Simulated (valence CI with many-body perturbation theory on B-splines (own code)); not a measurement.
**Energy levels of Lr40+**

Level of theory: relativistic CI+MBPT: three valence electrons over a frozen Dirac-Fock core [Kr] 4d10 4f14, radial functions for each j: 11 s, 11 p, 9 d, 7 f, 5 g, 2 h, 1 i, with the one-electron correlation potential Σ1, the two-electron term Σ2, the three-electron term Σ3, Breit, model QED; selected CI, second order for the rest (own B-spline code, finite nucleus).

The last digits are not significant, and no measured levels were compared; by estimate large intervals hold to a few tenths of a per cent, small ones and those within an open d or f shell to about a per cent. The list stops below the first excitations out of the core.

Levels 1 to 7 of 7, with energies above the lowest level, (5s^2 5p1/2) J=1/2. "Leading %" is the weight of the configuration and term that name the level; weights of strongly mixed levels are sums over their largest components and can fall short. In the jj column 3d3/2^4 stands for four electrons in 3d with j = 3/2. Lifetimes count E1, E2, E3, M1 and M2 decay at the calculated energies, and are blank where another channel may lead or the interval is too uncertain; long ones can be off by a factor of two.

| No. | Configuration | Term | J | E (eV) | Leading % | g | Lifetime | Leading jj |
| --- | --- | --- | --- | --- | --- | --- | --- | --- |
| 1 | 5s2 5p | 2P° | 1/2 | 0.00 | 100 | 0.660 |  | 5s^2 5p1/2 (100 %) |
| 2 | 5s 5p2 | 4P | 1/2 | 91.78 | 51 | 2.090 | 21.3 ps | 5s 5p1/2^2 (99 %) |
| 3 | 5s2 5p | 2P° | 3/2 | 154.64 | 100 | 1.330 | 19.0 ns | 5s^2 5p3/2 (100 %) |
| 4 | 5s 5p2 | 4P | 3/2 | 235.84 | 89 | 1.636 | 50.5 ps | 5s 5p1/2 5p3/2 (100 %) |
| 5 | 5s 5p2 | 2D | 5/2 | 242.50 | 63 | 1.343 | 48.4 ps | 5s 5p1/2 5p3/2 (99 %) |
| 6 | 5s 5p2 | 2D | 3/2 | 250.79 | 60 | 1.014 | 852 fs | 5s 5p1/2 5p3/2 (98 %) |
| 7 | 5s 5p2 | 2P | 1/2 | 251.48 | 69 | 1.284 | 557 fs | 5s 5p1/2 5p3/2 (99 %) |

The ionisation energy to 5s2 1S_0 of the next ion comes out as 1637.7 eV (NIST: 1620 ± 80 eV (theoretical)). All 7 levels together are meant to be complete up to 291.21 eV.

Time and hardware: the run behind this took 94 s (wall time) on one thread of Arm Neoverse V1. The host was shared with other jobs, which can slow a run.
